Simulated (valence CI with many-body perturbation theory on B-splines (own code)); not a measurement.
Values are calculated unless marked as measured or tabulated.
**Energy levels of Mt CV**

Method: relativistic CI+MBPT: three valence electrons over a frozen Dirac-Fock core [He], radial functions for each j: 11 s, 11 p, 9 d, 7 f, 5 g, 2 h, 1 i, with the one-electron correlation potential Σ1 (screened to all orders), the two-electron term Σ2, the three-electron term Σ3, Breit, model QED; selected single and double excitations, second order for the rest (own B-spline code, finite nucleus).

The last digits are not significant, and no measured levels were compared; by estimate large intervals hold to a few tenths of a per cent, small ones and those within an open d or f shell to about a per cent.

Levels 46 to 90 of 98, with energies above the lowest level, (2s^2 2p1/2) J=1/2. "Leading %" is the weight of the configuration and term that name the level; weights of strongly mixed levels are sums over their largest components and can fall short. In the jj column 3d3/2^4 stands for four electrons in 3d with j = 3/2.

```tsv
No.	Configuration	Term	J	E (eV)	Leading %	Leading jj	Second component	g
46	2s 2p 4s	4P°	1/2	38505	81	2s 2p1/2 4s (100 %)	18 % 2s 2p 4s 2P°	2.248
47	2s 2p 4s	4P°	3/2	38541	56	2s 2p1/2 4s (100 %)	44 % 2s 2p 4s 2P°	1.463
48	2s 2p 4p	4D	1/2	38553	69	2s 2p1/2 4p1/2 (100 %)	21 % 2s 2p 4p 2P	0.307
49	2s 2p 4s	2P°	1/2	38559	91	2s 2p1/2 4s (100 %)	9 % 2s 2p 4s 4P°	0.677
50	2s 2p 4p	4D	3/2	38589	38	2s 2p1/2 4p1/2 (100 %)	36 % 2s 2p 4p 2D	1.018
51	2s 2p 4p	4P	1/2	38617	42	2s 2p1/2 4p1/2 (100 %)	31 % 2s 2p 4p 2S	1.728
52	2s 2p 3s	4P°	5/2	38794	100	2s 2p3/2 3s (100 %)		1.514
53	2s 2p 3s	2P°	3/2	38849	73	2s 2p3/2 3s (100 %)	27 % 2s 2p 3s 4P°	1.338
54	2s 2p 3p	2D	5/2	38958	44	2s 2p3/2 3p1/2 (99 %)	38 % 2s 2p 3p 4D	1.248
55	2s 2p 3p	4P	3/2	38966	45	2s 2p3/2 3p1/2 (100 %)	28 % 2s 2p 3p 4S	1.566
56	2s 2p 3s	2P°	1/2	38971	89	2s 2p3/2 3s (100 %)	11 % 2s 2p 3s 4P°	0.805
57	2s 2p 3s	2P°	3/2	38992	83	2s 2p3/2 3s (100 %)	17 % 2s 2p 3s 4P°	1.335
58	2p2 4s	4P	1/2	39073	44	2p1/2^2 4s (98 %)	32 % 2p2 4s 2S	1.971
59	2p2 4p	2P°	1/2	39116	48	2p1/2^2 4p1/2 (98 %)	37 % 2p2 4p 4D°	0.636
60	2s 2p 3p	2P	1/2	39120	45	2s 2p3/2 3p1/2 (98 %)	22 % 2s 2p 3p 2S	1.250
61	2s 2p 3p	2D	3/2	39121	60	2s 2p3/2 3p1/2 (99 %)	19 % 2s 2p 3p 2P	0.931
62	2p2 3s	4P	3/2	39302	88	2p1/2 2p3/2 3s (99 %)	8 % 2p2 3s 2P	1.608
63	2p2 3s	2D	5/2	39312	66	2p1/2 2p3/2 3s (99 %)	34 % 2p2 3s 4P	1.248
64	2p2 3s	2P	1/2	39320	65	2p1/2 2p3/2 3s (98 %)	33 % 2p2 3s 4P	1.256
65	2p2 3s	2D	3/2	39327	63	2p1/2 2p3/2 3s (99 %)	36 % 2p2 3s 2P	0.891
66	2p2 3p	4P°	1/2	39396	50	2p1/2 2p3/2 3p1/2 (100 %)	28 % 2p2 3p 4D°	1.699
67	2p2 3p	4D°	3/2	39398	52	2p1/2 2p3/2 3p1/2 (100 %)	24 % 2p2 3p 2D°	1.072
68	2p2 3p	2F°	5/2	39403	51	2p1/2 2p3/2 3p1/2 (100 %)	30 % 2p2 3p 2D°	0.981
69	2s2 4p	2P°	3/2	39455	98	2s^2 4p3/2 (98 %)		1.313
70	2s2 4d	2D	3/2	39488	98	2s^2 4d3/2 (98 %)		0.779
71	2p2 3p	2P°	3/2	39524	44	2p1/2 2p3/2 3p1/2 (99 %)	22 % 2p2 3p 2D°	1.250
72	2s2 4d	2D	5/2	39752	97	2s^2 4d5/2 (97 %)		1.182
73	2s 2p 4p	4P	3/2	39762	32	2s 2p1/2 4p3/2 (100 %)	26 % 2s 2p 4p 4D	1.376
74	2s2 4f	2F°	5/2	39766	98	2s^2 4f5/2 (98 %)		0.838
75	2s 2p 4d	4F°	3/2	39790	56	2s 2p1/2 4d3/2 (100 %)	16 % 2s 2p 4d 2D°	0.686
76	2s 2p 4p	2D	5/2	39801	44	2s 2p1/2 4p3/2 (99 %)	39 % 2s 2p 4p 4D	1.270
77	2s 2p 4p	2D	3/2	39803	41	2s 2p1/2 4p3/2 (100 %)	27 % 2s 2p 4p 2P	1.222
78	2s 2p 4p	2P	1/2	39804	45	2s 2p1/2 4p3/2 (100 %)	22 % 2s 2p 4p 2S	1.383
79	2s 2p 4d	2F°	5/2	39827	40	2s 2p1/2 4d3/2 (100 %)	35 % 2s 2p 4d 4F°	0.952
80	2s 2p 4d	2D°	3/2	39834	29	2s 2p1/2 4d3/2 (100 %)	22 % 2s 2p 4d 2P°	0.990
81	2s 2p 4d	4D°	1/2	39838	51	2s 2p1/2 4d3/2 (100 %)	44 % 2s 2p 4d 2P°	0.493
82	2s2 4f	2F°	7/2	39887	98	2s^2 4f7/2 (98 %)		1.124
83	2s 2p 4d	4D°	5/2	40056	28	2s 2p1/2 4d5/2 (100 %)	26 % 2s 2p 4d 4P°	1.232
84	2s 2p 4f	4G	5/2	40067	42	2s 2p1/2 4f5/2 (100 %)	19 % 2s 2p 4f 2D	0.842
85	2s 2p 4d	2F°	7/2	40092	44	2s 2p1/2 4d5/2 (100 %)	34 % 2s 2p 4d 4F°	1.189
86	2s 2p 4d	2F°	5/2	40098	36	2s 2p1/2 4d5/2 (100 %)	30 % 2s 2p 4d 2D°	1.131
87	2s 2p 4d	2P°	3/2	40101	40	2s 2p1/2 4d5/2 (100 %)	29 % 2s 2p 4d 2D°	1.167
88	2s 2p 4f	2G	7/2	40105	42	2s 2p1/2 4f5/2 (100 %)	31 % 2s 2p 4f 4G	0.943
89	2s 2p 4f	4G	5/2	40107	32	2s 2p1/2 4f5/2 (100 %)	31 % 2s 2p 4f 2F	0.875
90	2s 2p 4f	4F	3/2	40109	45	2s 2p1/2 4f5/2 (100 %)	44 % 2s 2p 4f 2D	0.689
```

The run behind this took 92 s of wall time on one thread of Intel Xeon Platinum 8488C (Sapphire Rapids). The host was shared with other jobs.
